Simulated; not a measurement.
La4+, 53 electrons, occupied as [Kr] 4d9.5 5s2 5p5 6p0.5 (fractional occupations, a model configuration).

All-electron calculation, scalar-relativistic Kohn-Sham, PBEsol, spin-polarised, spherical densities, point nucleus; open shells are filled with parallel spins first (spin-orbit coupling, left out, can overturn this in heavy ions). Program: a radial shooting solver on a logarithmic mesh with Libxc functionals.

Energy parts (hartree):
| part | energy |
|---|---|
| total | -8484.6128 |
| kinetic | 8974.9508 |
| electron-nucleus | -20449.0990 |
| Hartree | 3187.7248 |
| exchange-correlation | -198.1895 |

Orbitals (lengths in bohr, moments of r in powers of bohr):
orbital  occ.  eigenvalue (hartree)   <1/r>      <r^4>      <r^2>
1s up       1             -1425.248   62.00  1.920e-06  0.0008542
1s down     1             -1425.244   62.00  1.920e-06  0.0008542
2s up       1             -228.4002   14.27  0.0003189    0.01363
2s down     1             -228.3902   14.27  0.0003189    0.01363
2p up       3             -204.9175   13.55  0.0002327    0.01085
2p down     3             -204.9083   13.55  0.0002327    0.01084
3s up       1             -50.22000   5.169    0.01309    0.09298
3s down     1             -50.21286   5.169    0.01309    0.09297
3p up       3             -42.72311   4.900    0.01368    0.09300
3p down     3             -42.71515   4.900    0.01367    0.09298
3d up       5             -31.95092   4.647    0.01145    0.07969
3d down     5             -31.94080   4.647    0.01144    0.07967
4s up       1             -11.48153   2.159     0.3342     0.4798
4s down     1             -11.45355   2.159     0.3340     0.4798
4p up       3              -9.03319   1.994     0.4365     0.5411
4p down     3              -9.00524   1.994     0.4361     0.5409
4d up       5              -5.48730   1.741     0.7210     0.6687
4d down   4.5              -5.45868   1.741     0.7186     0.6679
5s up       1              -2.91044  0.8919      8.726      2.477
5s down     1              -2.86967  0.8925      8.745      2.478
5p up       3              -2.24490  0.7867      14.07      3.120
5p down     2              -2.20422  0.7860      14.16      3.128
6p up     0.5              -0.92089  0.3664      266.2      13.94

The highest occupied level is 6p up at -25.059 eV. The density falls to 0.001 e/bohr^3 at r = 3.95 bohr. Spin moment in Bohr magnetons: 2.

Run on one thread of a shared host, so times are rough (Intel(R) Xeon(R) Platinum 8375C CPU @ 2.90GHz): 0.27 s of CPU time, 0.27 s wall, 14 iterations on 2516 mesh points.
